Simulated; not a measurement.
The numbers below are computed, except where a source is named.
Species: Hg2+. Configuration: [Kr] 4d10 4f14 5s2 5p5 5d10 6d1 (not the ground configuration).

Level of theory: Dirac Kohn-Sham, BP86, spin-unpolarised, spherical densities, finite nucleus; open shells fill j = l - 1/2 first; Fermi nuclear charge, rms radius 5.4648 fm (a radial shooting solver on a logarithmic mesh with Libxc functionals).

Energy parts (hartree):
part                       energy
total                 -19655.6791
kinetic                22659.4624
electron-nucleus      -49489.3216
Hartree                 7549.0120
exchange-correlation    -374.8319

Orbitals (lengths in bohr, moments of r in powers of bohr; <r^-3> diverges for s and p1/2):
[
 {"orbital": "1s1/2", "occ.": "2", "eigenvalue (hartree)": "-3051.561", "<r^4>": "3.998e-07", "<r^-3>": "-", "small-component weight": "9.25e-02"},
 {"orbital": "2s1/2", "occ.": "2", "eigenvalue (hartree)": "-541.3373", "<r^4>": "0.00005790", "<r^-3>": "-", "small-component weight": "2.13e-02"},
 {"orbital": "2p1/2", "occ.": "2", "eigenvalue (hartree)": "-519.6274", "<r^4>": "0.00003429", "<r^-3>": "-", "small-component weight": "2.14e-02"},
 {"orbital": "2p3/2", "occ.": "4", "eigenvalue (hartree)": "-448.0270", "<r^4>": "0.00005384", "<r^-3>": "21450", "small-component weight": "1.89e-02"},
 {"orbital": "3s1/2", "occ.": "2", "eigenvalue (hartree)": "-129.3020", "<r^4>": "0.002100", "<r^-3>": "-", "small-component weight": "7.12e-03"},
 {"orbital": "3p1/2", "occ.": "2", "eigenvalue (hartree)": "-119.4758", "<r^4>": "0.001826", "<r^-3>": "-", "small-component weight": "7.06e-03"},
 {"orbital": "3p3/2", "occ.": "4", "eigenvalue (hartree)": "-103.6179", "<r^4>": "0.002546", "<r^-3>": "5011", "small-component weight": "6.36e-03"},
 {"orbital": "3d3/2", "occ.": "4", "eigenvalue (hartree)": "-87.27321", "<r^4>": "0.001682", "<r^-3>": "876.5", "small-component weight": "6.24e-03"},
 {"orbital": "3d5/2", "occ.": "6", "eigenvalue (hartree)": "-83.87551", "<r^4>": "0.001859", "<r^-3>": "723.2", "small-component weight": "6.05e-03"},
 {"orbital": "4s1/2", "occ.": "2", "eigenvalue (hartree)": "-29.29530", "<r^4>": "0.04680", "<r^-3>": "-", "small-component weight": "2.42e-03"},
 {"orbital": "4p1/2", "occ.": "2", "eigenvalue (hartree)": "-25.07389", "<r^4>": "0.04974", "<r^-3>": "-", "small-component weight": "2.33e-03"},
 {"orbital": "4p3/2", "occ.": "4", "eigenvalue (hartree)": "-21.24436", "<r^4>": "0.06858", "<r^-3>": "1214", "small-component weight": "2.06e-03"},
 {"orbital": "4d3/2", "occ.": "4", "eigenvalue (hartree)": "-14.32695", "<r^4>": "0.08105", "<r^-3>": "191.2", "small-component weight": "1.86e-03"},
 {"orbital": "4d5/2", "occ.": "6", "eigenvalue (hartree)": "-13.61283", "<r^4>": "0.08928", "<r^-3>": "154.2", "small-component weight": "1.79e-03"},
 {"orbital": "4f5/2", "occ.": "6", "eigenvalue (hartree)": "-4.71286", "<r^4>": "0.1531", "<r^-3>": "32.76", "small-component weight": "1.42e-03"},
 {"orbital": "4f7/2", "occ.": "8", "eigenvalue (hartree)": "-4.55846", "<r^4>": "0.1620", "<r^-3>": "31.09", "small-component weight": "1.39e-03"},
 {"orbital": "5s1/2", "occ.": "2", "eigenvalue (hartree)": "-5.40968", "<r^4>": "1.184", "<r^-3>": "-", "small-component weight": "6.29e-04"},
 {"orbital": "5p1/2", "occ.": "2", "eigenvalue (hartree)": "-4.00693", "<r^4>": "1.642", "<r^-3>": "-", "small-component weight": "5.45e-04"},
 {"orbital": "5p3/2", "occ.": "3", "eigenvalue (hartree)": "-3.32173", "<r^4>": "2.380", "<r^-3>": "213.9", "small-component weight": "4.62e-04"},
 {"orbital": "5d3/2", "occ.": "4", "eigenvalue (hartree)": "-1.40210", "<r^4>": "7.523", "<r^-3>": "21.42", "small-component weight": "2.84e-04"},
 {"orbital": "5d5/2", "occ.": "6", "eigenvalue (hartree)": "-1.32426", "<r^4>": "8.611", "<r^-3>": "16.82", "small-component weight": "2.67e-04"},
 {"orbital": "5f5/2", "occ.": "0", "eigenvalue (hartree)": "-0.22265", "<r^4>": "1482", "<r^-3>": "0.07626", "small-component weight": "1.36e-05"},
 {"orbital": "5f7/2", "occ.": "0", "eigenvalue (hartree)": "-0.22237", "<r^4>": "1492", "<r^-3>": "0.07377", "small-component weight": "1.35e-05"},
 {"orbital": "6s1/2", "occ.": "0", "eigenvalue (hartree)": "-1.03874", "<r^4>": "47.77", "<r^-3>": "-", "small-component weight": "1.09e-04"},
 {"orbital": "6p1/2", "occ.": "0", "eigenvalue (hartree)": "-0.73891", "<r^4>": "97.35", "<r^-3>": "-", "small-component weight": "7.70e-05"},
 {"orbital": "6p3/2", "occ.": "0", "eigenvalue (hartree)": "-0.66172", "<r^4>": "139.7", "<r^-3>": "24.03", "small-component weight": "6.44e-05"},
 {"orbital": "6d3/2", "occ.": "1", "eigenvalue (hartree)": "-0.35480", "<r^4>": "680.9", "<r^-3>": "1.685", "small-component weight": "2.95e-05"},
 {"orbital": "6d5/2", "occ.": "0", "eigenvalue (hartree)": "-0.34855", "<r^4>": "727.9", "<r^-3>": "1.392", "small-component weight": "2.90e-05"}
]

The highest occupied level is 6d3/2 at -9.655 eV. The configuration is held as typed, so some empty levels lie below it. Summed over all electrons, <r^2> = 59.78 bohr^2, which gives a Langevin (diamagnetic) susceptibility term of -47.3 x 10^-6 cm^3/mol. The electron density at the nucleus is 2.325e+06 e/bohr^3.

The calculation behind this took 0.19 s of wall time on one thread (processor not recorded).
